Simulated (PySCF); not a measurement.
Compound: C6H7F2 (doublet state).
Cartesian coordinates in Å at the GFN2-xTB level; atoms count from 1:
```
atom  x, y, z in Å
C1     3.147   -0.825   -0.219
C2     1.839   -0.496   -0.285
C3     0.654   -0.204   -0.354
C4    -0.751    0.137   -0.401
C5    -1.602   -0.899    0.346
C6    -0.958    1.527    0.213
F7    -0.283    2.472   -0.483
F8    -2.266    1.886    0.155
H9     3.865   -0.126    0.169
H10    3.488   -1.786   -0.557
H11   -1.079    0.191   -1.448
H12   -2.651   -0.616    0.309
H13   -1.482   -1.874   -0.117
H14   -1.289   -0.966    1.386
H15   -0.637    1.587    1.264
```

The hyperfine couplings belong to this conformer and change with its torsions.

Identity: `C=C=[C][C@@H](C)C(F)F` [radical].

Method used: PySCF, UKS B3LYP, pcH-1 on C F H, non-relativistic, mean-field spin-orbit, GIAO. The structure is a single GFN2-xTB conformer in the gas phase; no vibrational or solvent corrections. A GFN2-xTB geometry isn't a minimum of the functional, and hyperfine couplings can be far from their values at a DFT geometry. No stability test was run, so a lower SCF solution isn't excluded.

The largest Mulliken spin populations are on C1 (+0.79), C3 (+0.53) and C2 (-0.26). The positive populations add up to 1.37 and the negative ones to -0.37, together 2S = 1. The angles at C1 add up to 360.0°, so it is planar; its axial dipolar tensor and the negative couplings of its protons fit spin in a p orbital normal to that plane.

(1) Find Q in a(H) = Q·ρ(C) for the protons on the planar carbons that carry spin.

## Answers

(1) 
```
  H   C    ρ(C)  a(H) (G)  a/ρ (G)
 H9  C1  +0.789    -18.72    -23.7
H10  C1  +0.789    -18.74    -23.8
```

These protons share one ρ (within 0.01), so their mean ratio, Q = -23.7 G, is no test of linearity.

Couplings in gauss use g_iso = 2.0027.

The run took 66 s of wall time (grids of density and orbitals included) on one thread of an Arm Neoverse V1, shared host with 32 logical CPUs at a one-minute load of 22, and the process peaked at 0.98 GiB of memory.

The SMILES draws the unpaired electron on C3; the largest computed Mulliken spin population is on C1 (0.79 against 0.53).
